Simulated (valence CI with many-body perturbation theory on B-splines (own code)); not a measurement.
# Bh XXXVII: magnetic and hyperfine properties of the levels

Computed by configuration interaction combined with many-body perturbation theory (CI+MBPT): three valence electrons over a frozen Dirac-Fock core [Xe] 4f14, radial functions for each j: 7 s, 7 p, 8 d, 6 f, 4 g, 1 h, with the one-electron correlation potential Σ1, the two-electron term Σ2, the three-electron term Σ3, Breit, model QED; selected CI, second order for the rest, scaled by the run's own slope (own B-spline code, finite nucleus).

No measured spectrum was set against this ion. As an estimate, large intervals hold to a few tenths of a per cent, small ones and those within an open d or f shell to about a per cent. The list stops below the first excitations out of the core.

A/g_I is the dipole constant over the nuclear g factor μ/I (μ in nuclear magnetons, uniformly magnetised nucleus), B/Q the quadrupole constant per barn. Both hold the static response of the core; the bare values leave it out. Large factors of s and p1/2 electrons are usually good to 5 to 10 %; those of open d and f shells near neutrality can be off by tens of per cent, and small factors of p3/2, d and f electrons come from cancelling terms and can be off by a factor of two or in sign, in half-filled shells by more. B is blank for J = 1/2, where it vanishes, and for nearly pure S terms. Energies count from the lowest level.

Levels are named by their leading jj configuration (3d3/2^4 stands for four electrons in 3d with j = 3/2), which in mixed levels can hold well under half, so a name can repeat and another be missing. Letters in brackets count levels of one name in rising energy.

```csv
Level,E (cm⁻¹),g,A/g_I (MHz),A/g_I bare,B/Q (MHz/b),B/Q bare
(5d3/2^3) J=3/2,0,0.748,31800,30700,-25200,-23400
(5d3/2^2 5d5/2) J=5/2 [a],223970,1.062,15700,17000,-13900,-13100
(5d3/2^2 5d5/2) J=3/2,236680,1.166,11200,13400,-3180,-2890
(5d3/2^2 5d5/2) J=1/2,250070,1.796,-22100,-15500,,
(5d3/2^2 5d5/2) J=9/2,250080,1.032,18200,19500,24700,22000
(5d3/2^2 5d5/2) J=7/2,250170,1.038,17600,18900,9840,8680
(5d3/2^2 5d5/2) J=5/2 [b],306220,1.219,8590,11300,40400,36700
(5d3/2 5d5/2^2) J=7/2 [a],469540,1.138,11400,13100,-5280,-5020
(5d3/2 5d5/2^2) J=9/2,482670,1.135,12400,14300,4620,3690
(5d3/2 5d5/2^2) J=3/2 [a],491670,1.107,14500,16300,-22400,-20400
(5d3/2 5d5/2^2) J=1/2,498820,1.534,-11900,-8000,,
(5d3/2 5d5/2^2) J=5/2 [a],499950,1.329,324,3180,25500,23300
(5d3/2 5d5/2^2) J=11/2,505640,1.087,14800,16300,47800,43700
(5d3/2 5d5/2^2) J=5/2 [b],524060,1.081,16100,17800,-9320,-8510
(5d3/2 5d5/2^2) J=7/2 [b],524360,1.083,15400,17000,10500,9910
(5d3/2 5d5/2^2) J=3/2 [b],572120,0.861,28100,28400,32200,29500
(5d5/2^3) J=9/2,727930,1.176,9220,11200,2060,1940
(5d5/2^3) J=3/2,757360,1.166,9540,11400,887,825
(5d5/2^3) J=5/2,781920,1.178,9220,11200,1840,1730
```

Cost: the calculation behind this took 59 s (wall time) on one thread of Intel Xeon at 2.3 GHz. The host was shared, so the time is rough.
